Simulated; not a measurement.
Two isomers of C3H6Si: A = `C#CC[SiH3]`, B = `C=C=C[SiH3]`.

Program: an electronic-structure code. Geometries: PBE0-D4/def2-TZVP. ΔE: electronic, gas phase. CCSD(T)/CBS adds triple-zeta CCSD(T) − MP2 to the extrapolated MP2 energy (def2 sets, frozen cores). DFT in def2-TZVPP. B3LYP here is the variant with VWN-RPA as its local correlation; programs differ in this.

Question: Which isomer does CCSD(T)/CBS put lower? Give the gap. (An estimate is asked.)

Answer: The calculation gave: B, by 2.6 kcal/mol.

Question: Give E(B) − E(A) in kcal/mol with MP2/def2-TZVPP, ωB97M-V, B3LYP-D4, B2PLYP, r2SCAN-D4, CCSD(T)/def2-TZVPP, HF/def2-TZVPP. (Best estimate.)

Answer: The calculation gave: MP2/def2-TZVPP 0.0, ωB97M-V -4.3, B3LYP-D4 -6.4, B2PLYP -3.8, r2SCAN-D4 -7.0, CCSD(T)/def2-TZVPP -2.9, HF/def2-TZVPP -3.3. None reverses the order clearly.

Question: Does the order hold for the free energy at 298.15 K (harmonic terms from PBE0-D4)? (An estimate is asked.)

Answer: Computed: Yes: G(B) − G(A) = -2.8 kcal/mol.

Largest T1 diagnostic: 0.012.

From r2SCAN to r2SCAN0 (25 % exact exchange), in def2-TZVPP and without D4, E(B) − E(A) moves by +1.2 kcal/mol. Leaving LDA and LC-ωPBE aside and taking each functional with its dispersion term where it has one, the values, not all of them listed here, spread over 4.5 kcal/mol, from BLYP-D4 to PBE-QIDH.

Wall-clock times of runs on species here (10 atoms): BLYP-D4/def2-TZVPP single point (2 runs), 1.7 to 2.9 s each; B3LYP-D4/def2-TZVPP single point (2 runs), 3.6 to 6 s each; wB97M-V/def2-TZVPP single point (2 runs), 8.5 to 15 s each; PBE0-D4/def2-TZVP vibrational analysis (2 runs), 1.9 to 2.7 min each. They ran on 2 threads of AMD EPYC 9R14 or Arm Neoverse V1. The hosts were shared, so the times are rough. The program was a development build.
